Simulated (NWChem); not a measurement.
|  | SMILES | formula | geometry optimised at |
|---|---|---|---|
| A | [NH2][Sn]([NH2])([Cl])[Cl] | SnN2H4Cl2 | PBE-D3(BJ)/def2-SVP |
| B | C(#C)C[SiH2]N | C3H7NSi | B3LYP/6-31G* (spherical d) |
| C | OB(O)[SiH3] | BSiH5O2 | PBE0/def2-SVP |
| D | [GaH2][Cl] | GaH2Cl | B3LYP/6-31G* (spherical d) |

Question: Rank by dipole moment, lowest first, as NWChem gives it at Hartree-Fock/def2-TZVP; def2 core potentials past Kr. Flexible species stand in one conformer each, which need not be the lowest.

Answer: B (0.87 D), A (1.31 D), D (2.34 D), C (3.46 D)
